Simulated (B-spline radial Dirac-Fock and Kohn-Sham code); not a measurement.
**Photoelectron lines of Bh⁷⁺ at 248 eV**

System: the Bh⁷⁺ ion, configuration [Rn] 5f14 (predicted ground configuration).

Input of the calculation (task.json; shells as n, l, electrons):

```json
{"items": [{
  "Z": 107,
  "q": 7,
  "cfg": [[1, 0, 2], [2, 0, 2], [2, 1, 6], [3, 0, 2], [3, 1, 6], [3, 2, 10], [4, 0, 2], [4, 1, 6], [4, 2, 10], [4, 3, 14], [5, 0, 2], [5, 1, 6], [5, 2, 10], [5, 3, 14], [6, 0, 2], [6, 1, 6]],
  "A": 270,
  "rrms": 5.9733,
  "do": ["binding", "quiet", "photo", "scan"],
  "hv": [21.22, 40.81, 57.9, 114.0, 248.0, 274.0, 398.0, 800, 1000, 2000, 3990.0, 4310.0, 9251.7, 19700.0, 100000, 150000]
}]}
```

Command: `python xray_run.py task.json out`

Level of theory: Dirac-Hartree-Slater photoionisation with all multipoles and Dirac-Fock thresholds; a radial B-spline solver. The asymmetry parameter β is from the dipole term alone. Kinetic energies are from the vacuum level.

```
subshell  electrons  binding (eV)  kinetic (eV)  σ (kb)      β
   5f5/2          6         133.7         114.3     303   1.42
   5f7/2          8         129.7         118.3     286   1.63
      6s          2         196.3         51.68    49.2  -0.69
   6p1/2          2         159.4         88.61    95.3   1.34
   6p3/2          4         127.7         120.3     108  -0.50
```

Branching ratios of the spin-orbit partners (statistical value in brackets): 5f 0.94 (1.33), 6p 1.13 (2.00).
